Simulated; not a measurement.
A nudged elastic band was laid between two geometries of C2H9FSiSn (14 atoms, charge 0, multiplicity 1).

Method: RKS PBE0-D4/def2-SVP.

```
movable images  : 9
climbing image  : yes
spring          : 5.0 eV/Å²
optimiser       : quadratic models (default)
start path      : through a guess of the saddle point
force threshold : 0.03 eV/Å
iteration limit : 19
end points      : relaxed
```

Image 0:

```xyz
14
Properties=species:S:1:pos:R:3
C -1.428 -0.155 -0.849
C 0.062 0.024 -0.539
Sn 0.811 -1.522 0.808
Si 0.467 1.696 0.174
F 1.942 1.602 0.876
H -2.051 -0.045 0.054
H -1.789 0.588 -1.581
H -1.645 -1.149 -1.271
H 0.663 -0.104 -1.457
H -0.017 -2.971 0.399
H 2.496 -1.734 0.612
H 0.447 -1.105 2.430
H -0.517 2.071 1.231
H 0.546 2.774 -0.856
```

Image 10:

```xyz
14
Properties=species:S:1:pos:R:3
C -1.430 -0.132 -0.848
C 0.059 0.058 -0.537
Sn 0.846 -1.552 0.710
Si 0.435 1.692 0.272
F 1.915 1.587 0.963
H -1.811 0.649 -1.528
H -1.630 -1.101 -1.332
H -2.048 -0.092 0.064
H 0.654 -0.004 -1.465
H 0.041 -2.988 0.219
H 2.533 -1.720 0.494
H 0.486 -1.241 2.357
H -0.551 1.985 1.353
H 0.488 2.830 -0.693
```

**Question.** What changes between the two ends?

**Answer.** No bond is made or broken. The dihedral H8–C1–C2–Sn3 goes from -56 to 64°. The two ends are copies of one structure, up to a mirror image or an exchange of like atoms.

**Question.** What energy profile does the band end with?

**Answer.** It converged. The highest image is number 5 of 0 to 10, 2.6 kcal/mol above the ends, which have the same energy within 2 meV. A vibrational analysis at the climbing image gives one clearly imaginary mode, 217i cm⁻¹: a first-order saddle point.

| image | path coordinate (Å) | energy (kcal/mol) | dihedral H8–C1–C2–Sn3 (°) |
| --- | --- | --- | --- |
| 0 | 0.00 | 0.0 | -56 |
| 1 | 0.36 | 0.2 | -45 |
| 2 | 0.72 | 0.9 | -33 |
| 3 | 1.08 | 1.7 | -21 |
| 4 | 1.44 | 2.4 | -8 |
| 5 | 1.81 | 2.6 | 4 |
| 6 | 2.16 | 2.4 | 16 |
| 7 | 2.52 | 1.7 | 28 |
| 8 | 2.88 | 0.9 | 40 |
| 9 | 3.24 | 0.2 | 52 |
| 10 | 3.60 | 0.0 | 64 |

**Question.** What is the geometry of the highest image?

**Answer.** 
```xyz
14
Properties=species:S:1:pos:R:3
C -1.438 -0.131 -0.859
C 0.061 0.034 -0.529
Sn 0.844 -1.543 0.758
Si 0.449 1.684 0.237
F 1.945 1.604 0.895
H -2.038 0.755 -0.587
H -1.592 -0.294 -1.935
H -1.909 -0.982 -0.342
H 0.673 -0.055 -1.443
H -0.006 -2.976 0.339
H 2.524 -1.755 0.516
H 0.523 -1.165 2.400
H -0.516 1.992 1.331
H 0.467 2.803 -0.751
```

**Question.** What are the harmonic wavenumbers there?

**Answer.** 217i, 52, 89, 110, 195, 211, 310, 408, 457, 484, 661, 687, 722, 727, 733, 761, 852, 922, 969, 993, 1003, 1053, 1089, 1236, 1408, 1465, 1477, 1918, 1933, 1948, 2237, 2246, 3041, 3089, 3115, 3153 cm⁻¹.

Time of the run: 13 min on 2 threads of Intel(R) Xeon(R) Platinum 8259CL CPU @ 2.50GHz (Skylake/Cascade Lake) (shared host), peak memory 0.39 GiB.
